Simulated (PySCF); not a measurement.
Estimate the missing entries of this data sheet.

Compound: C4H13AlN2.
Geometry (PBE0-D3(BJ)/def2-SVP, Å), atoms numbered from 1 in this order:
```
atom  x, y, z in Å
C1     2.800    1.192    1.501
N2     1.795    0.705    0.931
Al3    1.127   -0.912    0.365
N4    -0.697   -0.212   -0.307
C5    -0.443    0.788   -1.350
C6    -1.382    0.409    0.833
C7    -1.469   -1.340   -0.834
H8     2.888    2.283    1.711
H9     3.685    0.607    1.848
H10    0.631   -1.923    1.509
H11    1.737   -1.486   -1.004
H12    0.081    0.313   -2.191
H13   -1.390    1.228   -1.709
H14    0.204    1.572   -0.931
H15   -0.732    1.195    1.243
H16   -1.555   -0.347    1.611
H17   -2.348    0.842    0.520
H18   -0.914   -1.807   -1.660
H19   -2.455   -1.006   -1.202
H20   -1.612   -2.087   -0.041
```

```json
{"property": "rotational constants A, B, C", "level": "PBE0-D3(BJ)/def2-SVP", "value": "3.555, 1.302, 1.203 GHz"}
{"property": "dipole moment", "level": "B3LYP/def2-SVPD", "value": "3.89 D"}
{"property": "HOMO energy", "level": "B3LYP/def2-SVPD", "value": "?"}
{"property": "LUMO energy", "level": "B3LYP/def2-SVPD", "value": "-0.38 eV"}
{"property": "lowest singlet excitation", "level": "TDDFT B3LYP/def2-SVPD", "value": "3.56 eV (348 nm, f = 0.000)"}
{"property": "strongest line among the 10 lowest singlet transitions", "level": "TDDFT B3LYP/def2-SVPD", "value": "S5 at 6.05 eV (205 nm, f = 0.069)"}
{"property": "lowest triplet excitation (Tamm–Dancoff)", "level": "TDA B3LYP/def2-SVPD", "value": "?"}
{"property": "static isotropic polarisability", "level": "B3LYP/def2-SVPD", "value": "?"}
{"property": "vertical ionisation energy", "level": "ΔSCF B3LYP/def2-SVPD", "value": "7.86 eV"}
{"property": "electronic spatial extent ⟨r²⟩ about the centre of nuclear charge", "level": "B3LYP/def2-SVPD", "value": "1145 bohr²"}
{"property": "13C chemical shifts (computed TMS as zero) by class", "level": "GIAO KT2/pcSseg-1", "value": "?"}
{"property": "1H chemical shifts (computed TMS as zero) by class", "level": "GIAO KT2/pcSseg-1", "value": "9.18 (H9), 8.98 (H8), 4.14 (H10/H11), 2.46 (H12/H13/H14/H15/H16/H17/H18/H19/H20) ppm"}
{"property": "isotropic shieldings of nuclei other than C and H, by class", "level": "GIAO KT2/pcSseg-1", "value": "-171 (N2), 214 (N4), 434 (Al3) ppm"}
```

Gas-phase values; electronic properties from PySCF, density fitting. Geometry: PBE0-D3(BJ)/def2-SVP, one conformer, isolated molecule. NMR classes are plain means over equivalent atoms (diastereotopic ones count apart unless rotation or inversion swaps them), as if these changed places fast; in this geometry the members of some classes differ.

Problem. The static isotropic polarisability?

Solution. 98.6 au.

Problem. What are the 13C chemical shifts (computed TMS as zero) by class?

Solution. 159.4 (C1), 46.6 (C5/C6/C7) ppm.

Problem. Give the HOMO energy.

Solution. -5.60 eV.

Problem. What is the lowest triplet excitation (Tamm–Dancoff)?

Solution. 3.00 eV.

The ΔSCF ionisation energy exceeds −ε(HOMO) by 2.26 eV with B3LYP. The rotational constants make it an asymmetric top with κ = (2B − A − C)/(A − C) = -0.92, nearer the prolate limit (−1). The polarisability is 14.61 Å³ as a volume (1 au = 0.148185 Å³), or 1.54 au for each of the 64 electrons.

For the geometry optimisation (PBE0-D3(BJ)/def2-SVP), the run took 12 min on an Arm Neoverse N1 with one thread, on a shared host, and the process peaked at 0.71 GiB of memory.
